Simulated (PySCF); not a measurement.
CCl2F, SMILES Cl[C](Cl)F (connectivity only; charge and spin as stated), charge +1, multiplicity 1. Heavy atoms are numbered as in [F:1][C:2]([Cl:3])[Cl:4].

Geometry optimised at B3LYP-D3(BJ)/def2-SVP. The spin state was assumed, not searched. The isomer is the one that the SMILES or the coordinates give; other isomers of the formula were not compared.

Computed with B3LYP/def2-TZVPD (PySCF).

Mulliken values depend strongly on the basis, most of all with diffuse functions as here. Atomic charges (e), one atom of each kind:

| atom | IAO | Mulliken | meta-Löwdin |
|---|---|---|---|
| F1 | [?] | -0.03 | -0.07 |
| C2 | [?] | 0.75 | 0.39 |
| Cl3 | [?] | 0.14 | 0.34 |

Problem. Fill in the missing entries. (The exact figures need the calculation; the answer reports its results.)

Solution. 
- F1, IAO: -0.09
- C2, IAO: 0.37
- Cl3, IAO: 0.36
